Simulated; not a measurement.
Consider the redistribution: `B[SiH2]C=N` + `C[N]1[CH2][AlH]1` → `B[N]1[CH2][AlH]1` + `C[SiH2]C=N`.

Program: an electronic-structure code. Geometries: PBE0-D4/def2-TZVP. ΔE: electronic, gas phase. CBS: MP2 limit from def2 TZ/QZ plus the TZ coupled-cluster correction, frozen cores. Functionals use def2-TZVPP. One conformer a species, not always the lowest.

```csv
level,ΔE (eV),difference from CCSD(T)/CBS
r2SCAN-D4,-2.31,0.01
PBE0-D4,-2.26,0.06
B2PLYP,-2.35,-0.03
PBE-QIDH,-2.33,-0.01
PBE0,-2.25,0.07
r2SCAN0,-2.34,-0.02
RPA@PBE/def2-TZVPP,-2.26,0.06
CCSD/def2-SVP,-2.24,0.08
MP2/def2-TZVPP,-2.41,-0.09
MP2/CBS(def2),-2.42,-0.10
CCSD(T)/CBS,-2.32,0
```

Q: What do rigid-rotor, harmonic-oscillator terms from PBE0-D4/def2-TZVP frequencies (298.15 K, 1 bar) make of the CCSD(T)/CBS value? (Estimate.)

A: The calculation gave: ΔZPE = +0.02 eV, ΔH = -2.31 eV, ΔS = -5 J/(mol·K), ΔG = -2.29 eV.

Largest T1 diagnostic among the species: 0.015.

From BLYP to BHLYP (50 % exact exchange), in def2-TZVPP and without D4, ΔE moves by −0.10 eV. Leaving LDA and LC-ωPBE aside and taking each functional with its dispersion term where it has one, the values, not all of them listed here, spread over 0.22 eV, from ωB97M-V to revPBE-D4. LDA lies −0.05 eV from PBE without D4.

CCSD(T)/CBS has its own doubt, a few kJ/mol and more with outer-core shells, so smaller differences from it don't rank the levels.

Wall times of runs on species here (9 to 11 atoms): revPBE-D4/def2-TZVPP single point (4 runs), 2 to 2.8 s each; CCSD(T)/def2-SVP single point (4 runs), 1.9 to 4.7 s each; wB97M-V/def2-TZVPP single point (4 runs), 11 to 16 s each; PBE0-D4/def2-TZVP vibrational analysis (4 runs), 92 s to 3 min each. They ran on 2 threads of Arm Neoverse V1 or Arm Neoverse V2. The hosts were shared with other jobs. The program was a development build.
